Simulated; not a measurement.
Tm III, configuration [Xe] 4f13.

Calculated with a radial shooting solver on a logarithmic mesh with Libxc functionals: Dirac Kohn-Sham, LDA (Slater exchange, Perdew-Zunger correlation), spin-unpolarised, spherical densities, finite nucleus; open shells are shared between the two j in proportion to 2j + 1; Fermi nuclear charge, rms radius 5.2256 fm.

Energy parts (hartree):
total: -13571.5346
kinetic: 15020.0332
electron-nucleus: -33609.5123
Hartree: 5295.9677
exchange-correlation: -278.0233

Orbitals (lengths in bohr, moments of r in powers of bohr; <r^-3> diverges for s and p1/2):
| orbital | occ. | eigenvalue (hartree) | <r^-3> |
|---|---|---|---|
| 1s1/2 | 2 | -2174.275 | - |
| 2s1/2 | 2 | -367.1256 | - |
| 2p1/2 | 2 | -350.1337 | - |
| 2p3/2 | 4 | -314.1540 | 12810 |
| 3s1/2 | 2 | -82.89781 | - |
| 3p1/2 | 2 | -75.39057 | - |
| 3p3/2 | 4 | -67.79571 | 2810 |
| 3d3/2 | 4 | -54.91943 | 480.1 |
| 3d5/2 | 6 | -53.25789 | 417.9 |
| 4s1/2 | 2 | -16.73439 | - |
| 4p1/2 | 2 | -13.71424 | - |
| 4p3/2 | 4 | -11.99275 | 636.4 |
| 4d3/2 | 4 | -7.00974 | 93.29 |
| 4d5/2 | 6 | -6.69662 | 79.65 |
| 5s1/2 | 2 | -2.50426 | - |
| 5p1/2 | 2 | -1.68528 | - |
| 5p3/2 | 4 | -1.47154 | 77.13 |
| 4f5/2 | 5.57143 | -0.68088 | 11.81 |
| 4f7/2 | 7.42857 | -0.63668 | 11.22 |

The highest occupied level is 4f7/2 at -17.325 eV. The density falls to 0.001 e/bohr^3 at r = 3.32 bohr. The electron density at the nucleus is 9.458e+05 e/bohr^3. For comparison, the ionisation energy in NIST's Atomic Spectra Database is 23.66 eV (semi-empirical). In exact Kohn-Sham theory the highest level is minus the ionisation energy, but local and semilocal functionals leave it too shallow, through self-interaction and a potential that decays too fast; potentials with the right tail come closer.

Beside tabulated values, note that spin-unpolarised runs miss the spin-polarisation part of the exchange energy of open shells.

The run behind this took 0.15 s on one thread (processor not recorded).
